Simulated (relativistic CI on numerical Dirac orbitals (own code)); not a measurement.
# One change at a time: Sg⁹⁵⁺

Base calculation: Dirac-Coulomb-Breit CI, separate exchange-only KLI orbitals for each configuration, model QED, unscaled Slater integrals.

Configuration list (outside the closed core [Ne]): 3s, 3p, 3d, 4s, 4p, 4d, 4f, 5s, 5p, 5d, 5f, 5g, 6s, 6p, 6d, 7s, 7p. Levels of other configurations are missing.

Variants: (1) one mean potential for all configurations. Shifts of the energy above 3s 2S_1/2, in eV, for the lowest level and the first level of each name with at least 55 % of one term (blank where a level changes its place among those of its configuration and J or its character, or is not in the variant):

```
     Level     Base  Δ(1)
 3s 2S_1/2      0.0   0.0
3p 2P°_1/2    287.9  +0.3
3p 2P°_3/2   2550.3  +0.3
 3d 2D_3/2   2841.5  -0.4
 3d 2D_5/2   3278.8  -0.4
 4s 2S_1/2   8156.3  -1.0
4p 2P°_1/2   8272.4  -0.8
4p 2P°_3/2   9195.4  -0.8
 4d 2D_3/2   9305.3  -1.1
 4d 2D_5/2   9494.3  -1.1
4f 2F°_5/2   9545.3  -1.5
4f 2F°_7/2   9628.9  -1.5
 5s 2S_1/2  11724.6  -1.2
5p 2P°_1/2  11781.8  -1.1
5p 2P°_3/2  12242.9  -1.2
 5d 2D_3/2  12296.4  -1.3
 5d 2D_5/2  12393.8  -1.3
5f 2F°_5/2  12419.4  -1.5
5f 2F°_7/2  12462.4  -1.5
 5g 2G_7/2  12465.8  -1.6
 5g 2G_9/2  12491.0  -1.6
 6s 2S_1/2  13589.8  -1.3
```

At this charge energies of transitions that change n are usually good to better than 1 %, and those within a shell (Δn = 0) to a few per cent.

Ionisation energy from the two ground configurations alone: base 17531.3 eV. The NIST ASD value (theoretical) is 17500 eV.

Of two timed runs behind this, the shorter took 0.51 s of wall time and the longer 0.69 s, on one thread (processor not recorded).
